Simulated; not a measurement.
The input (input.yaml):

```yaml
crystal:
  periodic: [false, false, false]
  atoms:
    - { symbol: Al, position_ang: [0.0, 0.0, 0.0] }
    - { symbol: "N", position_ang: [0.0, 0.0, 2.27] }
    - { symbol: H, position_ang: [-0.877, -0.2713, 2.8] }
    - { symbol: H, position_ang: [0.877, 0.2713, 2.8] }
    - { symbol: Cl, position_ang: [1.9312, 0.0, -1.115] }
    - { symbol: "N", position_ang: [-1.6627, 0.0, -0.96] }
    - { symbol: H, position_ang: [-2.3316, -0.8164, -0.8614] }
    - { symbol: H, position_ang: [-1.9118, 0.8164, -1.5886] }
    - { symbol: Si, position_ang: [0.5511, -2.4245, 0.8261] }
    - { symbol: H, position_ang: [-0.3638, -3.3732, 0.1979] }
    - { symbol: H, position_ang: [1.9248, -2.7621, 0.4648] }
    - { symbol: H, position_ang: [0.3997, -2.4913, 2.2767] }
    - { symbol: H, position_ang: [0.2849, -1.2535, 2.0436] }
basis:
  gaussian: { orbitals: cc-pVDZ }
hamiltonian:
  xc: b3lyp
  dispersion: d4
relax:
  f_tol: 0.15
  max_steps: 25
  restrain:
    - { distance: [0, 8], at: 3.52, k: 30.0 }
    - { distance: [12, 1], at: 2.26, k: 30.0 }
    - { distance: [0, 1], at: 1.92, k: 30.0 }
    - { distance: [12, 8], at: 1.46, k: 30.0 }
```

Command:

```bash
$ dft run input.yaml --threads 4 --pin off --max-ram 5120MiB --backend cpu --events-out ev --progress --plain --runs-dir out
```

Hardware: 4 threads of Arm Neoverse V1 (shared host).

Q: Roughly how long does this run take, and how much memory?

A: 50 s, with a peak of 0.33 GiB, for 18 ionic steps.
